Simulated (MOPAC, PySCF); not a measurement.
C3H10OSi with the pieces (SMILES) C[Si](C)(C)O, neutral singlet in the gas phase. 

Cartesian coordinates (Å):
```xyz
15

C     -0.2418     1.2247    -1.2686
Si    -0.1875     0.0822     0.2214
C     -0.9562    -1.5716    -0.1796
C      1.5921    -0.1257     0.7856
O     -1.1279     0.7023     1.4686
H      0.3323     0.8033    -2.1098
H      0.1885     2.2130    -1.0389
H     -1.2776     1.3784    -1.6094
H     -0.9411    -2.2313     0.7017
H     -0.4157    -2.0776    -0.9947
H     -2.0051    -1.4478    -0.4903
H      2.2076    -0.5775    -0.0092
H      2.0511     0.8414     1.0475
H      1.6509    -0.7780     1.6708
H     -0.8695     1.5643     1.8050
```
Charge 0, multiplicity 1.

All levels are single points at this geometry (PBE0-D3(BJ)/def2-SVP); Pople sets use spherical d functions. Orbital energies aren't observables, and empty levels follow the basis.

AM1 in MOPAC gives gap (eV) = 12.23.

Estimate the gap (eV) from each of these levels: ωB97X-D3(BJ)/def2-SVP in PySCF; B3LYP/3-21G in PySCF; B3LYP/6-311+G** in PySCF; B3LYP/6-31G* in PySCF; BP86/6-31G* in PySCF; M06-2X/6-31G* in PySCF; PBE/6-31G* in PySCF; HF/STO-3G in PySCF.


| level | gap (eV) |
|---|---|
| ωB97X-D3(BJ)/def2-SVP in PySCF | 13.61 |
| B3LYP/3-21G in PySCF | 9.24 |
| B3LYP/6-311+G** in PySCF | 7.38 |
| B3LYP/6-31G* in PySCF | 8.93 |
| BP86/6-31G* in PySCF | 7.14 |
| M06-2X/6-31G* in PySCF | 11.66 |
| PBE/6-31G* in PySCF | 7.02 |
| HF/STO-3G in PySCF | 22.12 |
